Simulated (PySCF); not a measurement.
disilylmethane (CH8Si2), singlet, geometry from GFN2-xTB.

The PySCF input:
```python
from pyscf import gto, scf, mp

mol = gto.M(
    atom='''
Si    1.469501    0.675243   -0.004315
C     0.249959   -0.773362   -0.140745
Si   -1.582865   -0.324499    0.068147
H     2.839701    0.182994   -0.185178
H     1.181014    1.668952   -1.040543
H     1.358676    1.297376    1.316715
H     0.513805   -1.524899    0.604684
H     0.384534   -1.254531   -1.110514
H    -1.982528    0.632796   -0.965442
H    -1.804865    0.261220    1.391816
H    -2.402995   -1.534148   -0.060719
''',
    basis='6-311g**',
    charge=0,
    spin=0,
    verbose=4,
)

mf = scf.RHF(mol)
mf.kernel()

pt = mp.MP2(mf, frozen=11)
pt.kernel()
print('E(MP2) = %.10f' % pt.e_tot)
mf.analyze()
```

Q: What does this run give for the MP2 correlation energy, SCF-reference HOMO energy, total energy, number of basis functions, SCF-reference HOMO-LUMO gap, nuclear repulsion energy?

A: 
The MP2 correlation energy is -0.3711 Eh and the SCF-reference HOMO energy comes out as -11.66 eV. The total energy is -620.7836 Eh and the number of basis functions is 118. The SCF-reference HOMO-LUMO gap is 14.82 eV. The nuclear repulsion energy comes out as 150.4499 Eh.
